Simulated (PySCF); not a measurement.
One of the candidates below gave these computed data.

All candidates are C5H10Se.

- Triplet: lowest triplet excitation (Tamm–Dancoff): 3.97 eV [TDA CAM-B3LYP/def2-SVPD]
- 1H NMR: chemical shifts (computed TMS as zero) by class: 3.67 (1 H), 3.09 (1 H), 2.75 (1 H), 2.12 (1 H), 2.03 (1 H), 1.77 (1 H), 1.39 (3 H), 1.19 (1 H) ppm [GIAO PBE/pcSseg-1]
- Rotational structure: rotational constants A, B, C: 2.803, 2.585, 1.452 GHz [PBE0-D3(BJ)/def2-SVP]
- XPS: C1s 290.6, C1s 290.7, C1s 290.7, C1s 290.8, C1s 290.8 eV [ΔSCF SCAN, pcX-2 on the ionised atom, pcseg-1 elsewhere, spin-free X2C]
- Dipole: 2.01 D [CAM-B3LYP/def2-SVPD]
- NMR, other nuclei: isotropic shieldings of nuclei other than C and H, by class: 1391 (1 Se) ppm [GIAO PBE/pcSseg-1]
- 13C NMR: chemical shifts (computed TMS as zero) by class: 52.0 (1 C), 46.3 (1 C), 37.8 (1 C), 37.4 (1 C), 23.6 (1 C) ppm [GIAO PBE/pcSseg-1]

The electronic properties come from PySCF, for the isolated species, density fitting. Levels stand in brackets. One conformer (not necessarily the lowest) at the PBE0-D3(BJ)/def2-SVP geometry, without solvent, vibrations or thermal averaging. Relativistic effects, spin–orbit coupling among them, are left out (core-ionisation runs apart) although an element past zinc is present. Each NMR value is the plain mean over a class of atoms that symmetry, rotation or inversion makes alike.

Problem. Which candidate is it?
A. `C=C[Se]CCC`
B. `C[C@@H]1CCC[Se]1`
C. `C=C[C@H]([SeH])CC`
D. `CCC(=[Se])CC`

Solution. B. It is `C[C@@H]1CCC[Se]1`. Numbering: `[CH3:1][C@@H:2]1[CH2:3][CH2:4][CH2:5][Se:6]1`. 5 carbons fall into 5 classes; from least to most shielded: ring sp3 carbon bound to selenium [C2] (52.0 ppm), ring CH2 carbon [C3] (46.3 ppm), ring sp3 carbon bound to selenium [C5] (37.8 ppm), ring CH2 carbon [C4] (37.4 ppm), methyl carbon [C1] (23.6 ppm). Hydrogen classes from least to most shielded: 1 H on an sp3 carbon bound to selenium, C2 (3.67 ppm), 1 H on an sp3 carbon bound to selenium, C5 (3.09 ppm), 1 H on an sp3 carbon bound to selenium, C5 (2.75 ppm), 1 H on a ring CH2 carbon, C4 (2.12 ppm), 1 H on a ring CH2 carbon, C3 (2.03 ppm), 1 H on a ring CH2 carbon, C4 (1.77 ppm), 3 H on a methyl carbon, C1 (1.39 ppm), 1 H on a ring CH2 carbon, C3 (1.19 ppm). The other shieldings belong to: 1391 ppm, selenium bonded to 2 C [Se6]. The core levels belong to: C1s 290.6 eV, methyl carbon [C1]; C1s 290.7 eV, ring CH2 carbon [C3]; C1s 290.7 eV, sp3 carbon bound to selenium [C5]; C1s 290.8 eV, sp3 carbon bound to selenium [C2]; C1s 290.8 eV, ring CH2 carbon [C4]. No core level of Se was computed. The optimised geometry has point group C1 and is an asymmetric top. NMR values of atoms bound to Se lack the spin–orbit term that these neighbours bring.

The others, at the same levels:
- `CCC(=[Se])CC` fails: its computed lowest triplet excitation (Tamm–Dancoff) is 1.83 eV (against 3.97 eV), rotational constant A is 2.321 GHz (against 2.803 GHz) and smallest rotational constant is 1.148 GHz (against 1.452 GHz).
- `C=C[Se]CCC` fails: its computed lowest triplet excitation (Tamm–Dancoff) is 3.73 eV (against 3.97 eV), rotational constant A is 3.976 GHz (against 2.803 GHz) and smallest rotational constant is 0.996 GHz (against 1.452 GHz).
- `C=C[C@H]([SeH])CC` fails: its computed core binding energies are C1s 290.2, C1s 290.6, C1s 290.6, C1s 290.7, C1s 291.1 eV, rotational constant A is 2.980 GHz (against 2.803 GHz) and smallest rotational constant is 1.005 GHz (against 1.452 GHz).

Each candidate is one conformer, not necessarily the lowest. The conformers computed, where there is a choice (atom-mapped SMILES and torsion angles):
- `[CH3:1][CH2:2][C:3](=[Se:4])[CH2:5][CH3:6]`: C1–C2–C3–Se4 6°, C2–C3–C5–C6 91°
- `[CH2:1]=[CH:2][Se:3][CH2:4][CH2:5][CH3:6]`: C1–C2–Se3–C4 -154°, C2–Se3–C4–C5 72°, Se3–C4–C5–C6 179°
- `[CH2:1]=[CH:2][C@H:3]([SeH:4])[CH2:5][CH3:6]`: C1–C2–C3–Se4 -108°, C2–C3–C5–C6 -64°, H–Se4–C3–C2 -164°

The conformers of `C[C@@H]1CCC[Se]1` aren't listed.

Time and hardware: 10 timed runs behind this (inputs of 16 atoms) needed 33 s to 3.5 min of wall time each (median 74 s), on one thread (processor not recorded). Among them: PBE/pcSseg-1 NMR shielding, 33 s; PBE0-D3(BJ)/def2-SVP geometry optimisation (4 runs), 43 s to 1.8 min each; TDDFT CAM-B3LYP/def2-SVPD (3 runs), 73 s to 3.5 min each. Each time covers all that its run computed.
